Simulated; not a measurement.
Input (CAM-B3LYP/def2-TZVPD):

Input:
```yaml
crystal:
  periodic: [false, false, false]
  atoms:
    - {symbol: Re, position_ang: [-0.03976755, -0.06843767, 0.00094718]}
    - {symbol: F, position_ang: [1.76553616, 0.49429607, -0.00707260]}
    - {symbol: F, position_ang: [-0.44487969, 1.77847803, -0.02438282]}
    - {symbol: F, position_ang: [-0.98926026, -1.70246021, 0.02356222]}
basis:
  gaussian:
    orbitals: def2-TZVPD
hamiltonian:
  xc: {name: CAM-B3LYP}
total_charge: 1
magnetization: {spin_polarized: true, initial_magnetization: 3}
```

End of the output:

```
integrals: 0.09 GiB planned
1003 factors; their error is unknown
integrals: 0.12 GiB planned
239 factors; integrals over basis functions are off by at most 3.6e-5 eV
mean field: 1.01 GiB planned
mean field evaluation 1: about -10255.4057 eV, gradient 7.5e1 eV
mean field evaluation 2: about -10072.7629 eV, gradient 2.4e2 eV
mean field evaluation 4: about -10271.7673 eV, gradient 2.0e1 eV
mean field evaluation 8: about -10272.9104 eV, gradient 2.9e-1 eV
mean field evaluation 16: about -10272.9510 eV, gradient 2.8e-3 eV
mean field evaluation 32: about -10272.5915 eV, gradient 3.9e0 eV
mean field -10272.95102672 eV, -377.5239869757 hartree, gradient 1.6e-5 eV, S^2 3.761605; 2 other end points of the search recorded, 0 dependent functions left out
reference -10272.95115520 eV, -377.5239916971 hartree; 22, 19 occupied and 141, 144 virtual orbitals, 1003 factors
Total energy: -10272.95115520 eV, -377.5239916971 hartree
```

This state (charge 1, quartet) is run at the relaxed geometry of the species with charge 0 and multiplicity 5.
